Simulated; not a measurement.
CH$_{8}$N$_{2}$SSi, SMILES `NC(N)([SiH3])S` at its PBE0-D4/def2-TZVP geometry, where that method's forces vanish. Total charge 0; spin multiplicity 1.

| atom | x (Å) | y (Å) | z (Å) |
| --- | --- | --- | --- |
| N1 | 1.010 | -0.544 | -1.192 |
| C2 | -0.040 | -0.176 | -0.287 |
| N3 | -0.798 | -1.336 | 0.057 |
| Si4 | 0.725 | 0.612 | 1.267 |
| S5 | -1.075 | 1.183 | -1.135 |
| H6 | 1.554 | 0.261 | -1.476 |
| H7 | 0.643 | -0.987 | -2.029 |
| H8 | -1.524 | -1.122 | 0.726 |
| H9 | -1.248 | -1.736 | -0.761 |
| H10 | 1.598 | 1.733 | 0.837 |
| H11 | 1.516 | -0.384 | 2.032 |
| H12 | -0.382 | 1.126 | 2.118 |
| H13 | -1.978 | 1.370 | -0.157 |

(1) For each bond, give half the difference of the two atoms' forces along it (eV/Å; positive pushes the atoms apart) under PBE-D4, r2SCAN-D4, B3LYP-D4, ωB97M-V in def2-TZVPP. (Best estimate.)

## Answers

(1) The calculation gave: 
| bond | length (Å) | PBE-D4 | r2SCAN-D4 | B3LYP-D4 | ωB97M-V |
| --- | --- | --- | --- | --- | --- |
| N1–C2 | 1.434 | 0.08 | 0.11 | 0.16 | 0.26 |
| N1–H6 | 1.012 | 0.22 | 0.00 | -0.07 | -0.07 |
| N1–H7 | 1.015 | 0.25 | 0.01 | -0.05 | -0.07 |
| C2–N3 | 1.428 | 0.03 | 0.09 | 0.16 | 0.27 |
| C2–Si4 | 1.903 | -0.03 | -0.07 | -0.03 | -0.09 |
| C2–S5 | 1.907 | 0.26 | 0.27 | 0.23 | -0.14 |
| N3–H8 | 1.011 | 0.22 | 0.01 | -0.06 | -0.07 |
| N3–H9 | 1.016 | 0.26 | 0.02 | -0.05 | -0.08 |
| Si4–H10 | 1.484 | 0.07 | -0.03 | -0.08 | -0.09 |
| Si4–H11 | 1.485 | 0.07 | -0.02 | -0.10 | -0.13 |
| Si4–H12 | 1.488 | 0.06 | -0.03 | -0.08 | -0.09 |
| S5–H13 | 1.344 | 0.24 | 0.00 | -0.04 | -0.08 |

B3LYP here is the variant with VWN-RPA as its local correlation; programs differ in this.

All numbers were calculated with an electronic-structure code.

Wall times of runs on this molecule (13 atoms): PBE-D4/def2-TZVPP single point, 3.5 s; PBE0-D4/def2-TZVPP single point, 4.3 s; B3LYP-D4/def2-TZVPP single point, 7 s; r2SCAN-D4/def2-TZVPP single point, 7 s; wB97M-V/def2-TZVPP single point, 16 s; PBE0-D4/def2-TZVP relaxation, 43 s. They ran on 4 threads of Arm Neoverse V1. The hosts were shared with other jobs. The program was a development build.
